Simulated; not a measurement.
Consider the formal exchange of groups at the Al–F bond: `[F][AlH][GeH3]` + `BC` → `B[CH2][AlH][GeH3]` + H–F.

Calculated with an electronic-structure code (gas phase, PBE0-D4/def2-TZVP geometries, no zero-point term in ΔE). CCSD(T)/CBS adds triple-zeta CCSD(T) − MP2 to the extrapolated MP2 energy (def2 sets, frozen cores). This one scheme is used for every species. DFT in def2-TZVPP. B3LYP here is the variant with VWN-RPA as its local correlation; programs differ in this. For Ge outer-core shells are correlated without core-valence functions, which leaves a few kJ/mol of doubt a bond. Scalar relativity is left out up to krypton. One conformer a species, not always the lowest.

`[F][AlH][GeH3]`:

Cartesian coordinates in Å:
```
F 0.138 1.938 -1.725
Al 0.365 0.354 -1.316
Ge -0.276 -0.311 0.973
H 0.988 -0.573 -2.435
H 0.931 -0.200 1.926
H -1.398 0.568 1.551
H -0.748 -1.776 1.025
```

`BC`:

```xyz
7

B    -0.633    0.574   -0.205
C     0.427   -0.494    0.158
H    -0.882    0.831   -1.349
H    -1.180    1.215    0.649
H     0.580   -1.271   -0.592
H     1.369    0.083    0.189
H     0.319   -0.937    1.150
```

`B[CH2][AlH][GeH3]`:

Z-matrix (Å, degrees):
```
C
Al 1 1.987
B 1 1.508 2 102.5
H 1 1.100 2 97.2 3 118.6
H 1 1.091 2 105.5 3 -125.6
Ge 2 2.473 1 119.6 3 -57.2
H 2 1.587 1 117.8 3 125.9
H 3 1.201 1 120.6 2 79.2
H 3 1.200 1 120.9 2 -95.1
H 6 1.541 2 112.1 1 -33.5
H 6 1.541 2 113.6 1 -155.3
H 6 1.543 2 110.3 1 84.9
```

H–F:

Z-matrix (Å, degrees):
```
F
H 1 0.920
```

```csv
level,ΔE (kcal/mol)
PBE0-D4,33.6
B3LYP,39.9
HF/def2-TZVPP,44.0
CCSD/def2-TZVPP,36.9
CCSD(T)/def2-TZVPP,35.5
HF/def2-QZVPP,44.6
SCS-MP2/def2-QZVPP,37.6
MP2/CBS(def2),35.3
```

What does CCSD(T)/CBS give? (Best estimate.)

Computed: +35.5 kcal/mol. The listed levels differ from it by -1.9, 4.4, 8.5, 1.4, 0.0, 9.1, 2.1, -0.2 kcal/mol.

Largest T1 diagnostic among the species: 0.013.

The D4 term adds −2.5 kcal/mol with B3LYP and −1.4 kcal/mol with PBE0; it sums over pairs of atoms, weighted by their polarisabilities, and B3LYP, whose exchange is more repulsive, gets the larger term. In def2-TZVPP, CCSD(T) changes the Hartree–Fock value by −8.5 kcal/mol (the triples alone add −1.4 kcal/mol) and MP2 changes it by −8.7 kcal/mol.

CCSD(T)/CBS has its own doubt, a few kJ/mol and more with outer-core shells, so smaller differences from it don't rank the levels.

Wall-clock times of runs on species here (2 to 12 atoms): PBE0-D4/def2-TZVPP single point (4 runs), 0.15 to 3.7 s each on 2 to 4 threads; CCSD(T)/def2-QZVPP single point (2 runs), 0.75 to 6.5 s each on 2 threads, plus one NVIDIA H100 GPU for one of the runs; CCSD(T)/def2-TZVPP single point (4 runs), 0.25 s to 3.1 min each on 2 to 4 threads, plus one NVIDIA H100 GPU for one of the runs; PBE0-D4/def2-TZVP relaxation (4 runs), 0.76 to 32 s each on 2 to 4 threads; MP2/def2-QZVPP single point (2 runs), 15 to 30 s each on 2 to 4 threads; PBE0-D4/def2-TZVP vibrational analysis (3 runs), 1.2 to 54 s each on 2 threads. They ran on AMD EPYC 7R13 or Arm Neoverse V1 (where recorded). Some hosts and some GPUs were shared, so the times are rough. The program was a development build.
